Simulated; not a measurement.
Values are calculated unless marked as measured or tabulated.
All-electron atom: Mo in [Kr] 4d5 5d1 (not the ground configuration).

Level of theory: scalar-relativistic Kohn-Sham, r2SCAN, spin-polarised, spherical densities, finite nucleus; open shells are filled with parallel spins first (spin-orbit coupling, left out, can overturn this in heavy ions); meta-GGA in the generalised Kohn-Sham scheme; Fermi nuclear charge, rms radius 4.4091 fm (a radial shooting solver on a logarithmic mesh with Libxc functionals).

Energy parts (eV):
part                       energy
total                 -110182.775
kinetic                113609.609
electron-nucleus      -265400.748
Hartree                 44984.173
exchange-correlation    -3375.810

Orbitals (lengths in bohr, moments of r in powers of bohr; <r^-3> diverges for s and p1/2; r(90%) holds 90 % of the orbital's charge):
orbital  occ.  eigenvalue (eV)  r(90%)   <1/r>   <r^-3>      <r>
1s down     1        -19868.94  0.0630   43.54        -  0.03517
1s up       1        -19868.90  0.0630   43.54        -  0.03517
2s up       1        -2821.207   0.237   9.820        -   0.1536
2s down     1        -2820.479   0.237   9.821        -   0.1536
2p up       3        -2519.792   0.218   9.532     2552   0.1340
2p down     3        -2519.274   0.218   9.533     2552   0.1339
3s up       1        -488.0951   0.632   3.377        -   0.4278
3s down     1        -487.8772   0.632   3.375        -   0.4279
3p up       3        -388.4110   0.649   3.206    426.0   0.4299
3p down     3        -388.1223   0.649   3.204    425.3   0.4300
3d up       5        -226.8108   0.663   2.967    56.29   0.4153
3d down     5        -226.2358   0.663   2.966    56.22   0.4153
4s up       1         -70.9362    1.63   1.211        -    1.119
4s down     1         -67.4959    1.61   1.229        -    1.107
4p up       3         -44.6417    1.86   1.070    57.66    1.250
4p down     3         -40.6857    1.83   1.090    60.45    1.231
4d up       5          -8.7405    2.98  0.7236    3.789    1.853
5d up       1          -0.6975    16.0  0.1113  0.05417    10.79

The highest occupied level is 5d up at -0.697 eV. The density falls to 0.001 e/bohr^3 at r = 3.96 bohr. The spin density at the nucleus is -4.792 e/bohr^3 (1s 0.043, 2s -1.398, 3s 1.220, 4s -4.657). Spin moment in Bohr magnetons: 6. Summed over all electrons, <r^2> = 170.2 bohr^2, which gives a Langevin (diamagnetic) susceptibility term of -135 x 10^-6 cm^3/mol. The electron density at the nucleus is 9.261e+04 e/bohr^3 (large components only).

Empty levels of this run are not shown, since the potential may be unsettled where no density lies.

The calculation behind this needed 0.48 s of wall time on one thread (processor not recorded).
